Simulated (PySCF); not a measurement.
Isomers C5H5F3O2:

A. `FC(F)OC1=COC[C@H]1F`
B. `O=COC1(C(F)(F)F)CC1`
C. SMILES C=COC(=O)CC(F)(F)F

Spectrum 1. ¹H NMR (300 MHz, computed): δ 8.02 (s, 1H), 1.43 (m, 2H), 1.39 (m, 2H). ¹³C{¹H} NMR (computed): δ 165.4 (CH), 133.4 (C), 58.2 (C), 13.9 (CH2).

Spectrum 2. ¹H NMR (300 MHz, computed): δ 6.84 (m, 1H), 6.80 (m, 1H), 6.25 (m, 1H), 4.79 (m, 1H), 4.69 (m, 1H). ¹³C{¹H} NMR (computed): δ 146.8 (CH), 140.5 (C), 123.0 (CH), 96.9 (CH), 78.7 (CH2).

Spectrum 3. ¹H NMR (300 MHz, computed): δ 7.84 (m, 1H), 5.33 (m, 1H), 5.06 (m, 1H), 3.11 (m, 2H). ¹³C{¹H} NMR (computed): δ 165.9 (C), 149.1 (CH), 133.4 (C), 104.9 (CH2), 46.7 (CH2).

All values are calculated (PySCF 2.14): GFN2-xTB structure, NMR shieldings at PBE0/pcSseg-1/GIAO. Gas phase, single conformer, non-relativistic Hamiltonian, one averaged value for each set of equivalent atoms.

δ = σ(ref) − σ, references computed at the same level: ¹H (σref 31.72), ¹³C (σref 186.93) against TMS. Splittings of carbon signals by F and P are missing where no couplings were computed. Where no couplings were computed, multiplicities follow the n + 1 count of equivalent neighbours, and m marks all less simple cases (inequivalent or close neighbours, rings, F or P nearby). Shifts are as computed. Against solution values, carbons near 30 ppm lie about +3 ppm off and those near 130 ppm about +5 ppm. Of 1211 compounds with measured shifts, 218 miss one by over three times the rms of a fit or turn the order of signals round; such compounds aren't used in these exercises.

Task: Which spectrum belongs to which compound?

Result: 1–B, 2–A, 3–C.

- Spectrum 1 (B): 4 ¹³C signals; δC 165.4 is an ester carbonyl carbon; δC 133.4 is a CF3 carbon.
- Spectrum 2 (A): 5 ¹³C signals; δC 146.8 is an alkene carbon bearing oxygen; δC 140.5 is an alkene carbon bearing oxygen.
- Spectrum 3 (C): 5 ¹³C signals; δC 165.9 is an ester carbonyl carbon; δC 149.1 is an alkene carbon bearing oxygen.

Run times: 3 timed runs behind this (PBE0/pcSseg-1 NMR shielding; inputs of 15 atoms) took 24 to 32 s of wall time each, on one thread of Arm Neoverse V1 (where recorded). Some hosts were shared with other jobs.
